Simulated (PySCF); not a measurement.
Ga(Cl)3(OH2) (Cl3GaH2O), SMILES O.[Ga]([Cl])([Cl])[Cl] (of its parts, which are bonded in the computed structure), neutral, multiplicity 1. The structure is a stationary point at B3LYP-D3(BJ)/def2-SVP. The structure was generated by enumeration; whether it is a known compound was not checked.

The numbers are results of B3LYP-D3(BJ)/def2-SVP in PySCF, not measurements.

Harmonic wavenumbers (cm⁻¹): 108, 109, 123, 135, 151, 230, 334, 360, 425, 441, 555, 663, 1590, 3714, 3807. Rotational constants (GHz): 1.517, 1.501, 1.025; symmetry number 1.

**Question.** Work out the zero-point energy and the ideal-gas rigid-rotor harmonic-oscillator thermochemistry at 298.15 K and 1 atm.

**Answer.** ZPE = ½ Σ hcν = ½ × 12746 cm⁻¹ = 18.22 kcal/mol. H − E(el) = 24.08 kcal/mol. Entropy in cal/(mol K): translation 41.69, rotation 29.31, vibration 22.00, total 93.01. G − E(el) = -3.65 kcal/mol. Cp = 27.42 cal/(mol K). Modes under 150 cm⁻¹ make the vibrational entropy uncertain.
